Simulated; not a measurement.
Task: The mean radii <r> (bohr) of the occupied orbitals of an atom or ion are listed with their occupations. All-electron calculation, Dirac Kohn-Sham, PBEsol, spin-unpolarised, spherical densities, point nucleus. Program: a radial shooting solver on a logarithmic mesh with Libxc functionals.

| orbital | occ. | <r> |
|---|---|---|
| 1s1/2 | 2 | 0.01177 |
| 2s1/2 | 2 | 0.04854 |
| 2p1/2 | 2 | 0.03876 |
| 2p3/2 | 4 | 0.05031 |
| 3s1/2 | 2 | 0.1271 |
| 3p1/2 | 2 | 0.1188 |
| 3p3/2 | 4 | 0.1395 |
| 3d3/2 | 4 | 0.1196 |
| 3d5/2 | 6 | 0.1255 |
| 4s1/2 | 2 | 0.2742 |
| 4p1/2 | 2 | 0.2712 |
| 4p3/2 | 4 | 0.3104 |
| 4d3/2 | 4 | 0.3038 |
| 4d5/2 | 6 | 0.3149 |
| 4f5/2 | 6 | 0.2971 |
| 4f7/2 | 8 | 0.3024 |
| 5s1/2 | 2 | 0.5558 |
| 5p1/2 | 2 | 0.5723 |
| 5p3/2 | 4 | 0.6547 |
| 5d3/2 | 4 | 0.7143 |
| 5d5/2 | 6 | 0.7424 |
| 6s1/2 | 2 | 1.230 |
| 6p1/2 | 2 | 1.374 |
| 6p3/2 | 4 | 1.668 |
| 5f5/2 | 6 | 1.067 |
| 5f7/2 | 7 | 1.113 |
| 7s1/2 | 1 | 3.434 |

Name the element and its charge. Open shells, if any, fill j = l - 1/2 first.

Result: Z = 101, mendelevium, charge +1: Md+ in [Rn] 5f13 7s1. The 1s radius gives Z: for a bare nucleus <r> = (2 gamma + 1)/(2Z) with gamma = sqrt(1 - (Z/c)^2), 0.01164 bohr for Z = 101, and screening makes it slightly larger (0.01177 here). The occupations add up to 100, and the charge is Z minus that.

The calculation behind this took 0.27 s of wall time on one thread (processor not recorded).
